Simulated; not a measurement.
The numbers below are computed, except where a source is named.
Rh III, 43 electrons, occupied as [Kr] 4d7 (the NIST ground configuration). Code: a radial shooting solver on a logarithmic mesh with Libxc functionals. Model: Dirac Kohn-Sham, RPBE, spin-unpolarised, spherical densities, finite nucleus; open shells fill j = l - 1/2 first; Fermi nuclear charge, rms radius 4.4945 fm.

Normalised radial functions P(r) = r R(r) (large component), r in bohr:

r,3d3/2,3d5/2
0.001117,0.0000,0.0000
0.001455,0.0000,0.0000
0.001909,0.0000,0.0000
0.002486,0.0001,0.0000
0.003263,0.0001,0.0001
0.004249,0.0002,0.0002
0.005533,0.0005,0.0004
0.007263,0.0010,0.0008
0.009457,0.0021,0.0017
0.01241,0.0043,0.0038
0.01616,0.0088,0.0078
0.02105,0.0176,0.0160
0.02763,0.0355,0.0329
0.03597,0.0684,0.0643
0.04722,0.1305,0.1241
0.06148,0.2347,0.2253
0.08006,0.4016,0.3888
0.1051,0.6543,0.6380
0.1368,0.9713,0.9528
0.1796,1.3214,1.3038
0.2339,1.5874,1.5748
0.3045,1.6640,1.6597
0.3997,1.4740,1.4788
0.5205,1.0767,1.0871
0.6832,0.6113,0.6219
0.8896,0.2661,0.2731
1.158,0.0819,0.0850
1.52,0.0155,0.0163
1.98,0.0018,0.0019
2.599,0.0001,0.0001
3.384,0.0000,0.0000
4.406,0.0000,0.0000

3d3/2: eigenvalue -324.21 eV, 0 radial nodes, <r> = 0.368 bohr, 90 % of the charge inside 0.585 bohr. 3d5/2: eigenvalue -319.31 eV, 0 radial nodes, <r> = 0.372 bohr, 90 % of the charge inside 0.590 bohr.

Run time: the calculation behind this took 0.1 s of wall time on one thread (processor not recorded).
